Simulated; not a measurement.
Polarisabilities and homonuclear dispersion coefficients (atomic units). Code: a radial shooting solver on a logarithmic mesh with Libxc functionals. Model: non-relativistic Kohn-Sham, LB94 model potential, spin-unpolarised, spherical densities, point nucleus. Response by self-consistent Sternheimer equations with the Hartree and adiabatic LDA kernel. For heavy and open-shell atoms this level of theory can miss by tens of per cent. "Uncoupled" leaves out the induced potential. Quadrupole and octupole values are given only where no p, d or f shell is open. The Sternheimer factor gamma scales a distant field gradient at the nucleus by 1 - gamma.

species      configuration  alpha1 (bohr^3)  alpha1, uncoupled  alpha2 (bohr^5)  alpha3 (bohr^7)     C6     C8  Sternheimer gamma  recommended alpha1
W+       [Xe] 4f14 5d4 6s1            36.00              60.55                -                -  281.3      -                  -                   -
Sc3+                  [Ar]            2.212              3.518            3.779            13.43  5.923  59.41              -11.7                   -
Ar2+          [Ne] 3s2 3p4            4.903              7.962                -                -  17.31      -                  -                   -
Rf+      [Rn] 5f14 6d1 7s2            71.13              139.4                -                -  800.6      -                  -                   -
In+          [Kr] 4d10 5s2            22.38              43.60            112.2             1045  146.0   4288              -17.9                   -
P+            [Ne] 3s2 3p2            14.29              23.25                -                -  72.97      -                  -                   -
Os       [Xe] 4f14 5d6 6s2            58.18              119.1                -                -  626.0      -                  -            57 +/- 3
Sn3+         [Kr] 4d10 5s1            8.494              13.68            21.51            119.2  33.06  511.6              -18.1                   -

Recommended values: Schwerdtfeger and Nagle, table of static dipole polarisabilities (2023 update), measured or computed.

Beside tabulated values, note that relativity, absent from the non-relativistic runs, is large for the heavy elements, and spin-unpolarised runs miss the spin-polarisation part of the exchange energy of open shells.

Cost: 8 timed runs behind this took 0.19 to 1.2 s of wall time each (median 0.53 s), on one thread (processor not recorded).
